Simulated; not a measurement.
H, 1 electrons, occupied as 1s1.

Calculated with a radial shooting solver on a logarithmic mesh with Libxc functionals: non-relativistic Kohn-Sham, HCTH/407, spin-unpolarised, spherical densities, point nucleus; without spin polarisation the odd electron is poorly described.

Energy parts (Ry):
part                    energy
total                 -0.94436
kinetic                0.90763
electron-nucleus      -1.90234
Hartree                0.58272
exchange-correlation  -0.53237

Orbitals (lengths in bohr, moments of r in powers of bohr; <r^-3> diverges for s and p1/2; r(90%) holds 90 % of the orbital's charge):
orbital,occ.,eigenvalue (Ry),r(90%),<r^2>,<r^-3>
1s,1,-0.49650,2.98,3.649,-

The highest occupied level is 1s at -6.755 eV. The density falls to 0.001 e/bohr^3 at r = 2.99 bohr. Virial ratio -V/T = 2.04046.

Cost: the calculation behind this took 0.03 s (wall time) on one thread (processor not recorded).
